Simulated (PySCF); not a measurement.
Input for PySCF:
```python
from pyscf import gto, scf, dft

mol = gto.Mole()
mol.atom = '''
    Sb   -0.03072174    0.00612194    0.00294575
    H    -0.40271124   -1.90552364    0.08879553
    H     0.34262816    1.91749643   -0.08303447
    H     1.62689170   -0.32419160   -0.15599435
'''
mol.basis = 'def2-svp'
mol.ecp = {'Sb': 'def2-svp'}
mol.spin = 2
mol.verbose = 4
mol.build()

mf = dft.UKS(mol)
mf.xc = 'pbe'
mf.kernel()
mf.analyze()
```

What number of basis functions does PySCF with PBE/def2-SVP give?

41

What HOMO energy does PBE/def2-SVP give?

-5.32 eV

What nuclear repulsion energy does PBE/def2-SVP give?

20.2016 Eh

Give the <S^2> at the level PBE/def2-SVP.

2.009

What is the computed total energy (PBE/def2-SVP)?

-241.9050 Eh

These values belong to triplet SbH3 (`mol.spin = 2`), an excited state: stibine's ground state is a closed-shell singlet. The SCF solution isn't shown to be the lowest triplet either.
